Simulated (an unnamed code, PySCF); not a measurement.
C3H4N2, SMILES c1c[nH]cn1.

Coordinates come from a r2SCAN-D4/def2-SVP optimisation.

Vertical ionisation energy (IE) and electron affinity (EA) in eV. Rows of orbital energies are one-electron estimates. Where ΔSCF, EOM or ADC give a negative EA the extra electron is unbound and the value depends on the basis.

```json
[
 {"level": "−ε(HOMO), −ε(LUMO), ωB97X/def2-TZVP (PySCF)", "IE": "8.93", "EA": "-2.80"},
 {"level": "−ε(HOMO), −ε(LUMO), PBE/def2-TZVP (PySCF)", "IE": "…", "EA": "…"},
 {"level": "ΔSCF, PBE0/def2-SVPD (unnamed code), final states of multiplicity 2 and 2", "IE": "8.93", "EA": "-1.76"},
 {"level": "ΔSCF, PBE/def2-SVPD (unnamed code), final states of multiplicity 2 and 2", "IE": "9.00", "EA": "-1.61"}
]
```

Q: Some entries are withheld; supply them. (Estimate from the structure and the level; the computed values follow.)

A: 
- −ε(HOMO), −ε(LUMO), PBE/def2-TZVP (PySCF), IE: 5.63
- −ε(HOMO), −ε(LUMO), PBE/def2-TZVP (PySCF), EA: 0.40

Q: What vertical singlet–triplet gap does ΔSCF give with PBE0/def2-SVPD (unnamed code) and with PBE/def2-SVPD (unnamed code)? (An estimate is asked for; the answer gives what the named calculation found.)

A: 4.46 and 4.57 eV (triplet above singlet where positive).
